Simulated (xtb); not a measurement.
C₂H₄Cl₂Si, SMILES Cl/C=C\[SiH2]Cl. All values are semi-empirical tight-binding results from xtb (GFN2-xTB unless named), good for trends rather than for accurate numbers. Geometry: GFN2-xTB. The structure was generated by enumeration; whether it is a known compound was not checked. One conformer was computed; it need not be the lowest.

Optimised geometry:

```xyz
9

Cl     2.2621     0.7541    -0.9490
C      1.8520    -0.5218     0.1230
C      0.6033    -0.7467     0.4978
Si    -0.8593     0.2878    -0.0880
Cl    -2.5048    -0.4961     0.7770
H      2.7084    -1.0982     0.4427
H      0.4367    -1.5724     1.1759
H     -1.0051     0.1941    -1.5382
H     -0.7150     1.6732     0.3513
```
Charge 0, spin multiplicity 1.

Q: Estimate the properties. (Estimate from the structure and the level; the computed values follow.)

A: 
- point group as xtb finds it = Cs
- orbital gap = 4.10 eV
- dipole moment = 1.16 D
- zero-point energy = 31.3 kcal/mol
- G − E(el) at 298.15 K (modified RRHO) = 11.1 kcal/mol
- static polarisability (D4 model) = 79.4 bohr³
- solvation energy, GFN2-xTB/ALPB(water) = -1.2 kcal/mol
- solvation energy, GFN2-xTB/ALPB(chcl3) = -5.3 kcal/mol

Q: Give the atomic charges and the Wiberg bond orders between heavy atoms. (Estimate from the structure and the level; the computed values follow.)

A: charges (e) Cl1 -0.16, C2 0.05, C3 -0.15, Si4 0.50, Cl5 -0.25, H6 0.06, H7 0.06, H8 -0.06, H9 -0.06. Bond orders Cl1–C2 1.00, C2–C3 1.92, C3–Si4 0.89, Si4–Cl5 1.10.
